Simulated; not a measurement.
Ideal-gas functions of `C[S][SnH]([F])[Cl]` at 600 K and 1 bar, from a frequency run at PBE0-D4/def2-TZVP.

Molar mass 221.27 g/mol, point group C1 (symmetry number 1), electronic degeneracy 1, moments of inertia 234.526, 371.684, 459.839 u Å². Harmonic wavenumbers (cm⁻¹, unscaled): 37, 98, 115, 146, 155, 207, 371, 388, 541, 551, 622, 715, 978, 987, 1351, 1466, 1477, 1989, 3072, 3167, 3173.

Use S(trans) = R[1.5 ln M + 2.5 ln T − 1.1517]; rotational temperatures θ = 24.2544 K / I; S(rot) = R[ln(√π/σ · √(T³/θAθBθC)) + 1.5]; for each mode x = 1.438777 ν̃/T, S = R[x/(eˣ − 1) − ln(1 − e⁻ˣ)] and H = RT x/(eˣ − 1); 1 cm⁻¹ = 0.0119627 kJ/mol; R = 8.31446 J/(mol·K).

By hand: the entropy, in J/(mol·K).

Translation 190.7. Rotation: θ = 0.1034, 0.0653, 0.0527 K, giving 130.0. Vibration, mode by mode: 28.46, 20.37, 19.05, 17.08, 16.59, 14.22, 9.56, 9.21, 6.71, 6.58, 5.72, 4.78, 2.90, 2.86, 1.43, 1.15, 1.12, 0.41, 0.04, 0.04, 0.04, in all 168.3. Electronic 0.0. Sum 489.0 J/(mol·K).

By hand: H − E and G − E in kJ/mol, counted from the electronic energy.

Zero-point energy ½ × 21606 × 0.0119627 = 129.2; thermal vibration 45.1; translation, rotation and pV give 4 RT = 20.0. H − E = 194.3 kJ/mol, and G − E = 194.3 − 600 × 489.0/1000 = -99.1 kJ/mol.

Vibration gives 34 % of the entropy, 85.0 J/(mol·K) of it from the modes under 150 cm⁻¹: soft modes count most, and the harmonic formula is weakest for them. The sum counts one conformer and one mirror image; others add a mixing term.

Wall times of runs on this molecule (9 atoms): PBE0-D4/def2-TZVP relaxation, 59 s; PBE0-D4/def2-TZVP vibrational analysis, 2.5 min. They ran on 4 threads (processor not recorded). The program was a development build.
